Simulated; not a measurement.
Si2+, 12 electrons, occupied as [He] 2s2 2p(1/2: 2, 3/2: 3) 3s2 3p(1/2: 1, 3/2: 0) (not the ground configuration). Method: Dirac Kohn-Sham, relativistic LDA (MacDonald-Vosko exchange, VWN5 correlation), spin-unpolarised, spherical densities, finite nucleus; Fermi nuclear charge, rms radius 3.1224 fm; computed with a radial shooting solver on a logarithmic mesh with Libxc functionals.

Normalised radial functions P(r) = r R(r) (large component), r in bohr:

r,2s1/2,3s1/2
0.005793,0.1499,0.0515
0.007364,0.1861,0.0639
0.009362,0.2296,0.0789
0.0119,0.2810,0.0965
0.01513,0.3403,0.1169
0.01923,0.4067,0.1396
0.02426,0.4752,0.1630
0.03083,0.5456,0.1870
0.0392,0.6072,0.2078
0.04983,0.6473,0.2210
0.06335,0.6484,0.2203
0.08053,0.5894,0.1983
0.1024,0.4485,0.1472
0.1301,0.2103,0.0619
0.1654,-0.1241,-0.0563
0.2103,-0.5254,-0.1948
0.2674,-0.9307,-0.3258
0.3399,-1.2502,-0.4073
0.4321,-1.3954,-0.3933
0.5493,-1.3207,-0.2525
0.6983,-1.0555,0.0102
0.8877,-0.6987,0.3402
1.119,-0.3812,0.6328
1.423,-0.1578,0.8082
1.809,-0.0475,0.7933
2.3,-0.0096,0.6107
2.924,-0.0012,0.3617
3.717,-0.0001,0.1579
4.725,0.0000,0.0477
6.007,0.0000,0.0092

2s1/2: eigenvalue -179.74 eV, 1 radial node at r = 0.152 bohr, <r> = 0.555 bohr, 90 % of the charge inside 0.871 bohr. 3s1/2: eigenvalue -32.668 eV, 2 radial nodes at r = 0.149, 0.693 bohr, <r> = 1.81 bohr, 90 % of the charge inside 2.69 bohr.

Cost: the calculation behind this took 0.05 s (wall time) on one thread (processor not recorded).
